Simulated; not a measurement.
A structure relaxed at PBE-D4/def2-SVP, charge 0, singlet:

```xyz
46

C     2.9758   -1.6638   -1.0709
C     4.4757   -1.7900   -0.9076
C     2.3139   -2.4250   -2.0428
C     0.9030   -2.4413   -2.2840
C     0.4240   -3.4347   -3.3270
C     0.7148    3.5444   -0.2684
C     1.5928    4.6871    0.1954
C    -0.2944    3.7784   -1.2123
C    -1.2174    2.8094   -1.7175
C    -2.2421    3.3317   -2.7086
C    -2.4262   -1.3274    1.9080
C    -3.8046   -1.9165    1.6855
C    -1.8887   -1.2995    3.2044
C    -0.6206   -0.7635    3.5843
C    -0.2937   -0.8294    5.0652
La    0.2562    0.1148    0.1930
N     0.0310   -1.6733   -1.6499
N    -1.2207    1.5305   -1.3727
N     0.2495   -0.2279    2.7380
O     2.3916   -0.8367   -0.2685
O     0.9616    2.3944    0.2635
O    -1.8341   -0.8752    0.8572
H     4.7063   -2.1406    0.1204
H     4.9348   -2.4838   -1.6363
H     4.9440   -0.7892   -1.0110
H     2.9269   -3.0990   -2.6576
H     0.9559   -3.2825   -4.2884
H    -0.6650   -3.3460   -3.5098
H     0.6414   -4.4735   -3.0021
H    -0.9267   -1.8866   -1.9649
H     1.3541    5.6465   -0.3004
H     1.4877    4.8110    1.2937
H     2.6572    4.4345    0.0081
H    -0.4031    4.8050   -1.5893
H    -1.7385    3.7712   -3.5941
H    -2.8507    4.1396   -2.2532
H    -2.9247    2.5315   -3.0555
H    -1.9882    1.0390   -1.8525
H    -3.7402   -2.7317    0.9350
H    -4.2645   -2.3117    2.6105
H    -4.4714   -1.1412    1.2533
H    -2.5057   -1.7181    4.0122
H    -0.3377   -1.8763    5.4293
H    -1.0377   -0.2545    5.6542
H     0.7140   -0.4246    5.2833
H     1.0840    0.0944    3.2506
```

**Question.** Give its formula.

**Answer.** C15H24LaN3O3.

**Question.** Summarise the bond lengths by kind (pairs closer than 1.2 times the sum of covalent radii, bridged metal pairs left out).

**Answer.** 12 × C–C 1.40 to 1.52 Å; 3 × La–O 2.38 to 2.41 Å; 3 × C–N 1.32 to 1.33 Å; 3 × C–O 1.29 Å; 3 × La–N 2.57 to 2.58 Å; 21 × C–H 1.10 to 1.11 Å; 3 × H–N 1.03 Å. The metal has 6 neighbours: N 2.58 Å, N 2.58 Å, N 2.57 Å, O 2.38 Å, O 2.39 Å, O 2.41 Å.

In the def2 sets La takes a core potential; there is no spin–orbit coupling. Single mean-field runs in def2-SVP are fitted with def2-universal-jkfit.

Timing: the PBE-D4/def2-SVP relaxation behind this (46 atoms in its input) needed 2.6 min of wall time on one NVIDIA H100 GPU, with 2 threads of AMD EPYC 7R13. Command: `dft run in.yaml --threads 2 --pin off --events-out ev --progress --plain --max-ram 32768MiB --backend cuda --devices 0, --max-vram 18GiB`. The host and GPU were shared, and the program was a development build.
